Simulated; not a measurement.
Relaxation of CH₄BNSi (8 atoms, charge 0, multiplicity 1), to a largest force component of 0.02 eV/Å in at most 50 steps.

These are results of RKS PBE/def2-SVP, not measurements.

```xyz
8
Properties=species:S:1:pos:R:3:forces:R:3
B -0.224 1.898 -0.435 0.41 -0.53 0.63
C 0.343 0.974 0.440 0.63 0.74 0.84
N 0.412 -0.394 0.601 -0.10 1.96 -0.23
Si -0.141 -1.734 -0.100 -0.12 -6.67 0.12
H -0.630 2.756 -1.079 -0.50 0.94 -0.78
H 0.907 1.474 1.241 0.13 0.69 0.17
H 0.884 -1.023 1.282 0.69 1.49 0.88
H -0.993 -2.048 -1.252 -1.14 1.39 -1.62
```

Q: Where does it end, and by what steps?

A: The forces met the threshold. After 19 steps the energy has fallen by 2.627 eV; H8 moved furthest, 1.89 Å. Joined: B1–H8 (4.10 → 1.38 Å).

```
step  energy less start (eV)  largest force component (eV/Å)  accepted
   0                  0.0000                           6.675       yes
   1                 -1.2398                           3.284       yes
   2                 -1.6567                           1.888       yes
   3                 -1.9156                           0.570       yes
   4                 -1.9891                           0.550       yes
   5                 -2.0362                           0.700       yes
   6                 -2.0525                           0.171       yes
   7                 -2.0616                           0.246       yes
   8                 -2.0741                           0.344       yes
   9                 -2.0929                           0.498       yes
  10                 -2.1380                           0.795       yes
  11                 -2.2425                           1.012       yes
  12                 -2.4166                           1.087       yes
  13                 -2.5202                           0.718       yes
  14                 -2.3692                           2.823        no
  15                 -2.5931                           0.641       yes
  16                 -2.6180                           0.610       yes
  17                 -2.6251                           0.198       yes
  18                 -2.6268                           0.065       yes
  19                 -2.6271                           0.011       yes
```

```xyz
8
Properties=species:S:1:pos:R:3
B -0.418 1.066 -0.648
C 0.396 0.795 0.528
N 0.521 -0.599 0.770
Si -0.263 -1.711 -0.299
H -0.869 1.953 -1.333
H 0.906 1.478 1.224
H 1.077 -0.909 1.578
H -0.791 -0.170 -1.124
```

Whether the end is a true minimum wasn't checked by a vibrational analysis.

Run time: 110 s on 1 thread of AMD EPYC (Zen 3) (shared host), peak memory 0.15 GiB.
